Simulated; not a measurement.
The numbers below are computed, except where a source is named.
The indium ion In4+, 45 electrons, occupied as [Kr] 4d8 5p1 (not the ground configuration).

Level of theory: Dirac Kohn-Sham, BLYP, spin-unpolarised, spherical densities, point nucleus; open shells fill j = l - 1/2 first (a radial shooting solver on a logarithmic mesh with Libxc functionals).

Energy parts (eV):
part                       energy
total                 -159968.335
kinetic                168114.077
electron-nucleus      -385689.480
Hartree                 61923.530
exchange-correlation    -4316.463

Orbitals (lengths in bohr, moments of r in powers of bohr; <r^-3> diverges for s and p1/2; r(max) is where P^2 peaks; r(90%) holds 90 % of the orbital's charge):
| orbital | occ. | eigenvalue (eV) | <1/r> | <r^-3> | r(90%) | r(max) |
|---|---|---|---|---|---|---|
| 1s1/2 | 2 | -27798.94 | 51.86 | - | 0.0534 | 0.01921 |
| 2s1/2 | 2 | -4210.530 | 12.00 | - | 0.198 | 0.1087 |
| 2p1/2 | 2 | -3930.755 | 11.98 | - | 0.178 | 0.08382 |
| 2p3/2 | 4 | -3719.776 | 11.19 | 4021 | 0.185 | 0.08826 |
| 3s1/2 | 2 | -845.1688 | 4.228 | - | 0.513 | 0.3157 |
| 3p1/2 | 2 | -732.3049 | 4.136 | - | 0.511 | 0.3020 |
| 3p3/2 | 4 | -694.1763 | 3.943 | 740.0 | 0.527 | 0.3122 |
| 3d3/2 | 4 | -494.5357 | 3.787 | 115.5 | 0.509 | 0.2563 |
| 3d5/2 | 6 | -486.7185 | 3.737 | 108.1 | 0.514 | 0.2592 |
| 4s1/2 | 2 | -174.7863 | 1.662 | - | 1.21 | 0.7670 |
| 4p1/2 | 2 | -137.4642 | 1.550 | - | 1.30 | 0.7945 |
| 4p3/2 | 4 | -130.5368 | 1.490 | 134.6 | 1.34 | 0.8184 |
| 4d3/2 | 4 | -71.6579 | 1.230 | 15.10 | 1.65 | 0.9031 |
| 4d5/2 | 4 | -70.6579 | 1.215 | 14.03 | 1.67 | 0.9119 |
| 5p1/2 | 1 | -38.9711 | 0.5701 | - | 3.27 | 2.071 |
| 5p3/2 | 0 | -37.9272 | 0.5543 | 20.48 | 3.35 | 2.129 |

The highest occupied level is 5p1/2 at -38.971 eV. Summed over all electrons, <r^2> = 26.49 bohr^2, which gives a Langevin (diamagnetic) susceptibility term of -21 x 10^-6 cm^3/mol. The density falls to 0.001 e/bohr^3 at r = 3.44 bohr.

Timing: the run behind this took 0.14 s of wall time on one thread (processor not recorded).
